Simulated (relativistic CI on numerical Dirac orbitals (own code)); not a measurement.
Inner-shell lines of Rn LXX

Computed by Dirac-Coulomb-Breit CI, separate exchange-only KLI orbitals for each configuration, a model potential for QED, unscaled Slater integrals (own radial code, finite nucleus).

Configuration list (outside the closed core 1s2 2s2): 2p⁶3s²3p⁵, 2p⁵3s²3p⁵3d, 2p⁵3s²3p⁵4s, 2p⁵3s²3p⁵4d, 2p⁵3s3p⁶4d, 2p⁵3s3p⁶4s, 2p⁶3s3p⁶. Levels of other configurations are missing.

The table holds the strongest lines. The upper levels have an inner-shell vacancy. Auger decay, open to those above the ionisation limit, is not computed, and radiative decays to configurations outside the model are missing too. Absolute energies can be off by a few tenths of a per cent, so close lines can change order. LS names give the leading component, which can be well under half, for lower levels too. Brackets number the levels in order of energy.

| λ (Å) | Upper | Lower | A (s⁻¹) | gA (s⁻¹) |
| --- | --- | --- | --- | --- |
| 1.02109 | 2p⁵3s²3p⁵3d ⁴D3/2 [33] | 2p⁶3s²3p⁵ ²P°1/2 [2] | 1.97e+14 | 7.87e+14 |
| 1.00559 | 2p⁵3s²3p⁵3d ²P1/2 [24] | 2p⁶3s²3p⁵ ²P°3/2 [1] | 8.93e+14 | 1.79e+15 |
| 1.00555 | 2p⁵3s²3p⁵3d ²D5/2 [25] | 2p⁶3s²3p⁵ ²P°3/2 [1] | 2.85e+15 | 1.71e+16 |
| 1.00395 | 2p⁵3s²3p⁵3d ²P3/2 [26] | 2p⁶3s²3p⁵ ²P°3/2 [1] | 4.15e+15 | 1.66e+16 |
| 1.00382 | 2p⁵3s²3p⁵3d ²P1/2 [44] | 2p⁶3s²3p⁵ ²P°1/2 [2] | 4.89e+15 | 9.79e+15 |
| 1.00355 | 2p⁵3s²3p⁵3d ²D5/2 [27] | 2p⁶3s²3p⁵ ²P°3/2 [1] | 1.60e+14 | 9.59e+14 |
| 1.00342 | 2p⁵3s²3p⁵3d ²D3/2 [45] | 2p⁶3s²3p⁵ ²P°1/2 [2] | 4.82e+15 | 1.93e+16 |
| 1.00311 | 2p⁵3s²3p⁵3d ²P3/2 [28] | 2p⁶3s²3p⁵ ²P°3/2 [1] | 6.16e+14 | 2.46e+15 |
| 1.0031 | 2p⁵3s²3p⁵3d ²S1/2 [29] | 2p⁶3s²3p⁵ ²P°3/2 [1] | 3.82e+15 | 7.64e+15 |
| 1.00255 | 2p⁵3s²3p⁵3d ²D5/2 [30] | 2p⁶3s²3p⁵ ²P°3/2 [1] | 1.78e+15 | 1.07e+16 |
| 0.830698 | 2p⁵3s²3p⁵3d ⁴P1/2 [50] | 2p⁶3s²3p⁵ ²P°3/2 [1] | 2.90e+15 | 5.80e+15 |
| 0.830563 | 2p⁵3s²3p⁵3d ²D3/2 [69] | 2p⁶3s²3p⁵ ²P°1/2 [2] | 2.50e+15 | 1.00e+16 |
| 0.830259 | 2p⁵3s²3p⁵3d ²D5/2 [51] | 2p⁶3s²3p⁵ ²P°3/2 [1] | 3.01e+15 | 1.81e+16 |
| 0.830091 | 2p⁵3s²3p⁵3d ²P3/2 [52] | 2p⁶3s²3p⁵ ²P°3/2 [1] | 2.99e+15 | 1.20e+16 |
| 0.828977 | 2p⁵3s²3p⁵3d ²P1/2 [70] | 2p⁶3s²3p⁵ ²P°1/2 [2] | 3.06e+15 | 6.12e+15 |
| 0.827911 | 2p⁵3s²3p⁵3d ²D3/2 [71] | 2p⁶3s²3p⁵ ²P°1/2 [2] | 5.48e+14 | 2.19e+15 |
| 0.779242 | 2p⁵3s²3p⁵4d ²D5/2 [93] | 2p⁶3s²3p⁵ ²P°3/2 [1] | 5.71e+14 | 3.43e+15 |
| 0.778994 | 2p⁵3s²3p⁵4d ²P3/2 [95] | 2p⁶3s²3p⁵ ²P°3/2 [1] | 6.99e+14 | 2.79e+15 |
| 0.77898 | 2p⁵3s²3p⁵4d ²S1/2 [96] | 2p⁶3s²3p⁵ ²P°3/2 [1] | 1.24e+15 | 2.48e+15 |
| 0.778044 | 2p⁵3s3p⁶4d ²P°1/2 [139] | 2p⁶3s3p⁶ ²S1/2 [3] | 1.55e+15 | 3.09e+15 |
| 0.777787 | 2p⁵3s3p⁶4d ²P°3/2 [140] | 2p⁶3s3p⁶ ²S1/2 [3] | 1.44e+15 | 5.76e+15 |
| 0.777697 | 2p⁵3s²3p⁵4d ²P1/2 [99] | 2p⁶3s²3p⁵ ²P°3/2 [1] | 4.52e+14 | 9.05e+14 |
| 0.777369 | 2p⁵3s²3p⁵4d ²D5/2 [100] | 2p⁶3s²3p⁵ ²P°3/2 [1] | 8.47e+14 | 5.08e+15 |
| 0.777331 | 2p⁵3s²3p⁵4d ²P3/2 [101] | 2p⁶3s²3p⁵ ²P°3/2 [1] | 9.47e+14 | 3.79e+15 |
| 0.777279 | 2p⁵3s²3p⁵4d ²P1/2 [124] | 2p⁶3s²3p⁵ ²P°1/2 [2] | 1.72e+15 | 3.44e+15 |
| 0.777265 | 2p⁵3s²3p⁵4d ²D3/2 [125] | 2p⁶3s²3p⁵ ²P°1/2 [2] | 1.69e+15 | 6.77e+15 |
| 0.776234 | 2p⁵3s²3p⁵4d ²D5/2 [102] | 2p⁶3s²3p⁵ ²P°3/2 [1] | 2.21e+14 | 1.33e+15 |
| 0.665609 | 2p⁵3s²3p⁵4d ²D3/2 [167] | 2p⁶3s²3p⁵ ²P°1/2 [2] | 6.40e+14 | 2.56e+15 |
| 0.665436 | 2p⁵3s²3p⁵4d ²P1/2 [168] | 2p⁶3s²3p⁵ ²P°1/2 [2] | 1.11e+15 | 2.22e+15 |
| 0.665255 | 2p⁵3s²3p⁵4d ⁴P1/2 [149] | 2p⁶3s²3p⁵ ²P°3/2 [1] | 1.05e+15 | 2.11e+15 |
| 0.665151 | 2p⁵3s3p⁶4d ⁴D°1/2 [176] | 2p⁶3s3p⁶ ²S1/2 [3] | 1.07e+15 | 2.13e+15 |
| 0.665147 | 2p⁵3s3p⁶4d ²P°3/2 [177] | 2p⁶3s3p⁶ ²S1/2 [3] | 1.05e+15 | 4.21e+15 |
| 0.665142 | 2p⁵3s²3p⁵4d ²D5/2 [150] | 2p⁶3s²3p⁵ ²P°3/2 [1] | 9.84e+14 | 5.90e+15 |
| 0.665046 | 2p⁵3s²3p⁵4d ²P3/2 [151] | 2p⁶3s²3p⁵ ²P°3/2 [1] | 1.08e+15 | 4.33e+15 |
| 0.66354 | 2p⁵3s²3p⁵4d ²D3/2 [169] | 2p⁶3s²3p⁵ ²P°1/2 [2] | 4.42e+14 | 1.77e+15 |

Timing: the run behind this needed 0.4 s of wall time on one thread (processor not recorded).
